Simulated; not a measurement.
All-electron atom: Og in [Rn] 5f14 6d10 7s2 7p6 (a chosen configuration; the ground configuration is not known).

All-electron calculation, scalar-relativistic Kohn-Sham, PBE, spin-polarised, spherical densities, point nucleus; hard spherical wall at 2 bohr. Program: a radial shooting solver on a logarithmic mesh with Libxc functionals.

Energy parts (hartree):
part                        energy
total                  -54459.0186
kinetic                 79330.0613
electron-nucleus      -152267.1524
Hartree                 19246.7561
exchange-correlation     -768.6836

Orbitals (lengths in bohr, moments of r in powers of bohr):
orbital	occ.	eigenvalue (hartree)	<r>	<r^2>
1s	2	-8303.596	0.008641	0.0001118
2s	2	-1738.672	0.03654	0.001620
2p	6	-1227.833	0.03877	0.001859
3s	2	-469.0974	0.09659	0.01076
3p	6	-334.3386	0.1093	0.01391
3d	10	-265.7487	0.1015	0.01204
4s	2	-135.5665	0.2063	0.04814
4p	6	-92.30390	0.2387	0.06474
4d	10	-66.29449	0.2472	0.07015
4f	14	-43.25206	0.2334	0.06260
5s	2	-35.04629	0.4043	0.1828
5p	6	-20.56675	0.4800	0.2585
5d	10	-10.94530	0.5398	0.3298
5f	14	-2.34856	0.6269	0.4545
6s	2	-5.23619	0.8133	0.7355
6p	6	-1.27579	1.012	1.126
6d	10	1.54526	1.159	1.459
6f	0	4.36050	1.249	1.702
7s	2	2.55296	1.271	1.768
7p	6	5.17566	1.257	1.777
7d	0	8.01314	1.212	1.693

The highest occupied level is 7p at 140.84 eV. The configuration is held as typed, so some empty levels lie below it. Summed over all electrons, <r^2> = 50.90 bohr^2, which gives a Langevin (diamagnetic) susceptibility term of -40.3 x 10^-6 cm^3/mol. The pressure on the wall is 48500 GPa.

Timing: the calculation behind this took 0.55 s of wall time on one thread (processor not recorded).
